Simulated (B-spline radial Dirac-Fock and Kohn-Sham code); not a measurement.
At⁷⁺: non-radiative channels of the N4 vacancy

System: the At⁷⁺ ion, configuration 1s2 2s2 2p6 3s2 3p6 3d10 4s2 4p6 4d10 4f14 5s2 5p6 5d10.

Model: independent-particle rates on relativistic LDA orbitals of the hole state (multipoles up to L = 3, Coulomb Auger matrix elements, transition energies from Dirac-Fock). Program: a radial finite-basis atomic code. Kinetic energies are configuration averages from the vacuum level; the two-hole energies are estimated from single-hole states.

```csv
transition,kinetic energy (eV),width (meV),share (%)
N4-N6O1,3.70,683,13.6
N4-N7O1,10.00,54.9,1.1
N4-N6O2,56.50,576,11.5
N4-N7O2,62.57,101,2.0
N4-N6O3,87.84,779,15.5
N4-N7O3,94.21,49.5,1.0
N4-N6O4,168.3,721,14.4
N4-N6O5,172.6,759,15.1
N4-N7O4,174.3,792,15.8
N4-O1O4,178.7,72.5,1.4
N4-N7O5,179.0,33.8,0.7
N4-O1O5,183.1,17.7,0.4
N4-O2O4,232.2,44.4,0.9
N4-O3O4,261.1,93.3,1.9
N4-O4O4,340.0,54.4,1.1
N4-O4O5,344.0,108,2.2
```

Coster-Kronig rates are the weakest part of this model and often come out 1.5 to 2.5 times too large. Channels within a few eV of threshold rest on estimated energies and may be closed in reality. The listed channels hold 99 % of the non-radiative rate. Summed by principal shells, of 5.01 eV in all: NNO 90.8 %, NOO 9.2 %.

Values without a named source are computed, but for edge energies of neutral atoms, which are taken from tables.
